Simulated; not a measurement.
Fr III, configuration [Hg] 6p5. All-electron calculation, scalar-relativistic Kohn-Sham, r2SCAN, spin-unpolarised, spherical densities, finite nucleus; meta-GGA in the generalised Kohn-Sham scheme; Fermi nuclear charge, rms radius 5.6951 fm; hard spherical wall at 3.5 bohr. Program: a radial shooting solver on a logarithmic mesh with Libxc functionals.

Unscreened Slater integrals over Kohn-Sham orbitals (cm^-1). Empty in this configuration: 5f.

| integral | value |
|---|---|
| F0(6p,6p) | 103070 |
| F2(6p,6p) | 59058 |
| F0(6p,6s) | 108530 |
| G1(6p,6s) | 71887 |
| F0(6p,5d) | 122080 |
| F2(6p,5d) | 43325 |
| G1(6p,5d) | 14978 |
| G3(6p,5d) | 13808 |
| F0(6p,5p) | 125530 |
| F2(6p,5p) | 36060 |
| G0(6p,5p) | 6495.6 |
| G2(6p,5p) | 8929.7 |
| F0(6p,5f) | 108150 |
| F2(6p,5f) | 56562 |
| G2(6p,5f) | 46256 |
| G4(6p,5f) | 33803 |
| F0(6s,6s) | 116030 |
| F0(6s,5d) | 135490 |
| G2(6s,5d) | 25607 |
| F0(6s,5p) | 140160 |
| G1(6s,5p) | 11796 |
| F0(6s,5f) | 115900 |
| G3(6s,5f) | 45275 |
| F0(5d,5d) | 190450 |
| F2(5d,5d) | 100570 |
| F4(5d,5d) | 67945 |
| F0(5d,5p) | 207810 |
| F2(5d,5p) | 107500 |
| G1(5d,5p) | 132990 |
| G3(5d,5p) | 83453 |
| F0(5d,5f) | 138380 |
| F2(5d,5f) | 60216 |
| F4(5d,5f) | 36691 |
| G1(5d,5f) | 65853 |
| G3(5d,5f) | 39935 |
| G5(5d,5f) | 28168 |
| F0(5p,5p) | 232090 |
| F2(5p,5p) | 125480 |
| F0(5p,5f) | 143690 |
| F2(5p,5f) | 53070 |
| G2(5p,5f) | 35224 |
| G4(5p,5f) | 23743 |
| F0(5f,5f) | 116380 |
| F2(5f,5f) | 60905 |
| F4(5f,5f) | 40080 |
| F6(5f,5f) | 29462 |

Derived for the open shells (J is the average intra-shell exchange parameter used in DFT+U). 6p: J = F2/5 = 11810 cm^-1.

The calculation behind this took 0.18 s of wall time on one thread (processor not recorded).
